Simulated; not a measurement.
All-electron atom: neutral astatine in [Hg] 6p5 (the NIST ground configuration).

Calculated with a radial shooting solver on a logarithmic mesh with Libxc functionals: scalar-relativistic Kohn-Sham, r2SCAN, spin-unpolarised, spherical densities, finite nucleus; meta-GGA in the generalised Kohn-Sham scheme; Fermi nuclear charge, rms radius 5.5391 fm.

Energy parts (hartree):
| part | energy |
|---|---|
| total | -22862.6615 |
| kinetic | 26102.7023 |
| electron-nucleus | -57272.1483 |
| Hartree | 8718.4652 |
| exchange-correlation | -411.6808 |

Orbitals (lengths in bohr, moments of r in powers of bohr; r(90%) holds 90 % of the orbital's charge):
orbital,occ.,eigenvalue (hartree),<r>,r(90%),<r^2>
1s,2,-3526.905,0.01529,0.0281,0.0003253
2s,2,-640.5949,0.06430,0.100,0.004910
2p,6,-544.8910,0.05883,0.0961,0.004237
3s,2,-156.7704,0.1658,0.243,0.03146
3p,6,-129.5075,0.1684,0.252,0.03291
3d,10,-102.8736,0.1529,0.237,0.02733
4s,2,-37.20443,0.3632,0.520,0.1487
4p,6,-28.23972,0.3880,0.561,0.1710
4d,10,-18.19426,0.4062,0.603,0.1902
4f,14,-7.22504,0.4179,0.657,0.2072
5s,2,-6.97549,0.7911,1.12,0.7002
5p,6,-4.39462,0.8961,1.28,0.9034
5d,10,-1.49275,1.122,1.67,1.448
6s,2,-0.73350,1.971,2.87,4.389
6p,5,-0.25477,2.618,3.91,7.863

The highest occupied level is 6p at -6.933 eV. Summed over all electrons, <r^2> = 76.09 bohr^2, which gives a Langevin (diamagnetic) susceptibility term of -60.3 x 10^-6 cm^3/mol. For comparison, the ionisation energy in NIST's Atomic Spectra Database is 9.318 eV (measured). In exact Kohn-Sham theory the highest level is minus the ionisation energy, but local and semilocal functionals leave it too shallow, through self-interaction and a potential that decays too fast; potentials with the right tail come closer. The density falls to 0.001 e/bohr^3 at r = 4.64 bohr.

Beside tabulated values, note that spin-unpolarised runs miss the spin-polarisation part of the exchange energy of open shells, and scalar-relativistic runs lack spin-orbit coupling.

Timing: the run behind this took 0.1 s of wall time on one thread (processor not recorded).
